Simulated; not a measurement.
`O[SiH](F)[SiH2]F` + H–F → `O[SiH](F)F` + `F[SiH3]` at 400 K and 1 bar (cleavage of the Si–Si bond).

Computed with an electronic-structure code on PBE0-D4/def2-TZVP structures; ΔE is electronic, products minus reactants. CCSD(T)/CBS adds triple-zeta CCSD(T) − MP2 to the extrapolated MP2 energy (def2 sets, frozen cores). This one scheme is used for every species. Each species was taken in one conformer, which may not be the lowest.

```json
{"species": "`O[SiH](F)[SiH2]F`", "CCSD(T)/CBS energy (Eh)": "-855.49429", "H − E (kJ/mol)": "156.5", "S (J/(mol·K))": "398.4"}
{"species": "H–F", "CCSD(T)/CBS energy (Eh)": "-100.39570", "H − E (kJ/mol)": "36.5", "S (J/(mol·K))": "182.2"}
{"species": "`O[SiH](F)F`", "CCSD(T)/CBS energy (Eh)": "-565.23707", "H − E (kJ/mol)": "100.0", "S (J/(mol·K))": "320.8"}
{"species": "`F[SiH3]`", "CCSD(T)/CBS energy (Eh)": "-390.72345", "H − E (kJ/mol)": "88.0", "S (J/(mol·K))": "253.9"}
```

H − E and S are ideal-gas, rigid-rotor, harmonic terms from PBE0-D4/def2-TZVP, for one conformer and one mirror image of each species. 1 Eh = 2625.50 kJ/mol, R = 8.31446 J/(mol·K).

Q: By hand: ΔE, ΔH, ΔS and ΔG.

A: ΔE = (-565.23707) + (-390.72345) − (-855.49429) − (-100.39570) = -0.07053 Eh = -185.2 kJ/mol. Δ(H − E) = 100.0 + 88.0 − 156.5 − 36.5 = -5.0, so ΔH = -190.2 kJ/mol. ΔS = 320.8 + 253.9 − 398.4 − 182.2 = -5.9 J/(mol·K). ΔG = -190.2 − 400 × (-5.9)/1000 = -187.8 kJ/mol.

Q: By hand: the equilibrium constant, and the temperature at which ΔG would vanish if ΔH and ΔS stayed fixed.

A: log₁₀ K = −ΔG/(RT ln 10) = 24.5. ΔG = 0 at ΔH/ΔS = 32237 K, far beyond where these terms or the molecules hold.

The number of gas molecules stays the same, so ΔS is small and ΔH decides. A doubt of 5 kJ/mol in ΔE shifts log₁₀ K by 0.7 here. Other conformers and mirror images would add mixing entropy, several J/(mol·K) or more a flexible species. Modes under 60 cm⁻¹, often nearly free rotors, make the harmonic entropy too high. These are equilibria of isolated gas molecules and say nothing of rates. Largest T1 diagnostic: 0.012 (customary marks: 0.02 for closed shells, 0.045 for open ones).

Wall times of runs on species here (2 to 9 atoms): PBE0-D4/def2-TZVP relaxation (4 runs), 0.76 to 34 s each; PBE0-D4/def2-TZVP vibrational analysis (4 runs), 1.2 to 76 s each. They ran on 2 to 4 threads of Arm Neoverse V2 (where recorded). Some hosts were shared, and the program was a development build.
